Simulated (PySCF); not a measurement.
Radial density of No⁹³⁺ (nobelium, charge +93)

UHF, [He] 2s2 2p5, 2P determinant. Calculation: PySCF 2.14, in an even-tempered Gaussian basis (18 s from 87 bohr⁻², ratio 2.2; 14 p from 110 bohr⁻², ratio 2.2; 5 d from 430 bohr⁻², ratio 2.4; 5 f from 650 bohr⁻², ratio 2.4; 4 g from 970 bohr⁻², ratio 2.4); the spin-free X2C one-electron Hamiltonian (Gaussian nucleus).

| r (bohr) | 4πr²ρ (e/bohr) | 4πr²(ρα − ρβ) |
| --- | --- | --- |
| 0.0108 | 127.5 | 4.4339 |
| 0.0182 | 105.8 | 11.8751 |
| 0.0306 | 141.4 | 20.0717 |
| 0.0515 | 112.1 | 15.1441 |
| 0.0866 | 20.68 | 2.8654 |
| 0.146 | 0.3369 | 0.0512 |
| 0.245 | 0.0001235 | 0.0000 |

Densities and radii are taken from the X2C orbitals without a picture-change correction, which distorts them close to the nucleus.

Spin-orbit coupling, absent here, splits the open shell strongly.
